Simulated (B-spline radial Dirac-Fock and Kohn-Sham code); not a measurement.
**Hs 5s: cross section and angular parameters**

System: atomic hassium, configuration [Rn] 5f14 6d6 7s2 (predicted ground configuration); threshold 650.6 eV (orbital energy of the model). Calculated with an atomic code on a B-spline grid, using Dirac-Hartree-Slater photoionisation with a Latter tail; cross sections with all multipoles, angular parameters from the dipole term and its interference with E2.

Input file task.json (cfg lists n, l and occupation; rrms is the nuclear radius in fm):

```json
{"items": [{
  "Z": 108,
  "q": 0,
  "cfg": [[1, 0, 2], [2, 0, 2], [2, 1, 6], [3, 0, 2], [3, 1, 6], [3, 2, 10], [4, 0, 2], [4, 1, 6], [4, 2, 10], [4, 3, 14], [5, 0, 2], [5, 1, 6], [5, 2, 10], [5, 3, 14], [6, 0, 2], [6, 1, 6], [6, 2, 6], [7, 0, 2]],
  "A": 269,
  "rrms": 5.9666,
  "do": "xps",
  "hv": [60, 64.0, 80, 96.5, 112.0, 141.0, 315.0, 471.0, 1000, 1030.0, 1486.9, 2000, 2984.4, 3430.0, 3730.0, 4140.0, 4450.0, 5160.0, 5180.0, 5414.7, 6000, 8100.0, 8820.0, 11200.0, 11300.0, 11400.0, 11600.0, 11900.0, 13700.0, 14000.0]
}]}
```

Launch: `python xray2_run.py task.json out`

| hν (eV) | σ (kb) | β | γ |
| --- | --- | --- | --- |
| 1000 | 19.7 | 0.110 | 0.297 |
| 1030 | 19.0 | 0.150 | 0.326 |
| 1486.9 | 11.8 | 0.599 | 0.657 |
| 2000 | 7.96 | 0.881 | 0.853 |
| 2984.4 | 4.34 | 1.111 | 0.958 |
| 3430 | 3.52 | 1.175 | 0.951 |
| 3730 | 3.11 | 1.215 | 0.943 |
| 4140 | 2.67 | 1.262 | 0.926 |
| 4450 | 2.39 | 1.293 | 0.910 |
| 5160 | 1.90 | 1.347 | 0.860 |
| 5180 | 1.89 | 1.348 | 0.859 |
| 5414.7 | 1.76 | 1.363 | 0.838 |
| 6000 | ? | ? | ? |
| 8100 | 0.901 | 1.471 | 0.580 |
| 8820 | 0.780 | 1.491 | 0.514 |
| 11200 | 0.518 | 1.540 | 0.315 |
| 11300 | 0.510 | 1.542 | 0.307 |
| 11400 | 0.502 | 1.543 | 0.299 |
| 11600 | 0.487 | 1.546 | 0.285 |
| 11900 | 0.466 | 1.551 | 0.263 |
| 13700 | 0.363 | 1.575 | 0.143 |
| 14000 | 0.349 | 1.578 | 0.126 |

Q: Give the values at 6000 eV.

A: σ = 1.48 kb, β = 1.393, γ = 0.784.
